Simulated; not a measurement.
The aim was a calculation of H4HfO4, charge +1, doublet, at the geometry of the source list (the multiplicity is a formal guess) (core potentials on Hf) with PBE/def2-SV(P) run with an electronic-structure code.

Input for the program:
Input:
```yaml
crystal:
  periodic: [false, false, false]
  atoms:
    - {symbol: Hf, position_ang: [0.03150000, -0.21370000, -0.03530000]}
    - {symbol: O, position_ang: [1.54540000, -0.43880000, -1.10870000]}
    - {symbol: H, position_ang: [2.14800000, 0.31340000, -1.13200000]}
    - {symbol: O, position_ang: [0.44270000, 0.01220000, 1.77320000]}
    - {symbol: H, position_ang: [0.34870000, 0.93750000, 2.02920000]}
    - {symbol: O, position_ang: [-0.61720000, 1.44510000, -0.60730000]}
    - {symbol: H, position_ang: [-1.08080000, 1.38450000, -1.45360000]}
    - {symbol: O, position_ang: [-1.31010000, -1.51260000, -0.15670000]}
    - {symbol: H, position_ang: [-1.50840000, -1.92750000, 0.69120000]}
basis:
  gaussian:
    orbitals: def2-SV_P_.json
hamiltonian:
  xc: pbe
total_charge: 1
magnetization: {spin_polarized: true, initial_magnetization: 1}
accuracy: tight
```
The basis file holds def2-SV(P) in the JSON format of the Basis Set Exchange.

The log (banner, timings and long lists left out):

```
Error: YAML parse error: error: line 20 column 1: unknown variant `tight`, expected one of low, medium, high
  --> <input>:20:1
   |
18 | total_charge: 1
19 | magnetization: {spin_polarized: true, initial_magnetization: 1}
20 | accuracy: tight
   | ^ unknown variant `tight`, expected one of low, medium, high
```

Problem. Find the mistake and give the fix.

Solution. accuracy has a value that isn't offered. The program stops before any SCF cycle: `Error: YAML parse error: error: line 20 column 1: unknown variant 'tight', expected one of low, medium, high`. Mend: low, medium or high.
```diff
 magnetization: {spin_polarized: true, initial_magnetization: 1}
-accuracy: tight
```
The mended run converges to -350.56907 Eh.
